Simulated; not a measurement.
Reactions of C$_{5}$H$_{2}$AlClF$_{6}$O$_{3}$ (`[OH][Al-]1([Cl])[O]C(C(F)(F)F)=CC(C(F)(F)F)=[O+]1`).

Computed with an electronic-structure code on PBE0-D4/def2-TZVP structures; ΔE is electronic, products minus reactants. CCSD(T)/CBS is the MP2 limit (def2-TZVPP, def2-QZVPP) plus CCSD(T) − MP2 in def2-TZVPP, frozen cores. This one scheme is used for every species. DFT in def2-TZVPP. Elements past krypton have def2 core potentials. For In outer-core shells are correlated without core-valence functions, which leaves a few kJ/mol of doubt a bond. Each species was taken in one conformer, which may not be the lowest.

```
                                                                                                                                               reaction  r2SCAN-D4 (kJ/mol)  ωB97M-V (kJ/mol)  B2PLYP (kJ/mol)  MP2/CBS(def2) (kJ/mol)  CCSD(T)/CBS(def2) (kJ/mol)
                  `[OH][Al-]1([Cl])[O]C(C(F)(F)F)=CC(C(F)(F)F)=[O+]1` + `COB(F)Cl` → `C[O][Al]([OH])[Cl]` + `F[B-]1(Cl)OC(C(F)(F)F)=CC(C(F)(F)F)=[O+]1`                 123               122              125                     120                         123
`[OH][Al-]1([Cl])[O]C(C(F)(F)F)=CC(C(F)(F)F)=[O+]1` + `C[CH2][Al]([F])[F]` → `C[CH2][Al]([OH])[Cl]` + `FC(F)(F)C1=CC(C(F)(F)F)=[O+][Al-]([F])([F])[O]1`                 -11                -9               -9                      -7                          -8
          `[OH][Al-]1([Cl])[O]C(C(F)(F)F)=CC(C(F)(F)F)=[O+]1` + `N[SiH2]B(O)Cl` → `N[SiH2][Al]([OH])[Cl]` + `O[B-]1(Cl)OC(C(F)(F)F)=CC(C(F)(F)F)=[O+]1`                 120               120              125                     123                         123
                     `[OH][Al-]1([Cl])[O]C(C(F)(F)F)=CC(C(F)(F)F)=[O+]1` + `OB(O)O` → `O[B-]1(O)OC(C(F)(F)F)=CC(C(F)(F)F)=[O+]1` + `[OH][Al]([OH])[Cl]`                 154               155              156                     153                         156
     `[OH][Al-]1([Cl])[O]C(C(F)(F)F)=CC(C(F)(F)F)=[O+]1` + `C[Si](Cl)(Cl)C#N` → `FC(F)(F)C1=CC(C(F)(F)F)=[O+][Al-]([Cl])([Cl])[O]1` + `C[Si](O)(Cl)C#N`                 -46               -46              -45                     -43                         -46
    `[OH][Al-]1([Cl])[O]C(C(F)(F)F)=CC(C(F)(F)F)=[O+]1` + `[OH][In]([F])[F]` → `FC(F)(F)C1=CC(C(F)(F)F)=[O+][In-]([F])([F])[O]1` + `[OH][Al]([OH])[Cl]`                  16                13               11                       4                           4
```

Largest T1 diagnostic: 0.018, for `[OH][In]([F])[F]`.

Wall-clock times of runs on species here (5 to 19 atoms): PBE0-D4/def2-TZVPP single point (18 runs), 1.2 to 5.5 s each on 2 to 11 threads, plus one NVIDIA H100 GPU for 7 of the runs; MP2/def2-QZVPP single point (16 runs), 2.9 to 34 s each on 2 to 11 threads, plus one NVIDIA H100 GPU for 8 of the runs; CCSD(T)/def2-QZVPP single point (2 runs), 8.5 to 11 s each on one NVIDIA H100 GPU, with 2 threads; CCSD(T)/def2-TZVPP single point (18 runs), 3.5 s to 4 min each on 2 to 11 threads, plus one NVIDIA H100 GPU for 10 of the runs. They ran on various AMD EPYC, Arm Neoverse and Intel Xeon processors (where recorded). Some hosts and some GPUs were shared, and the program was a development build.
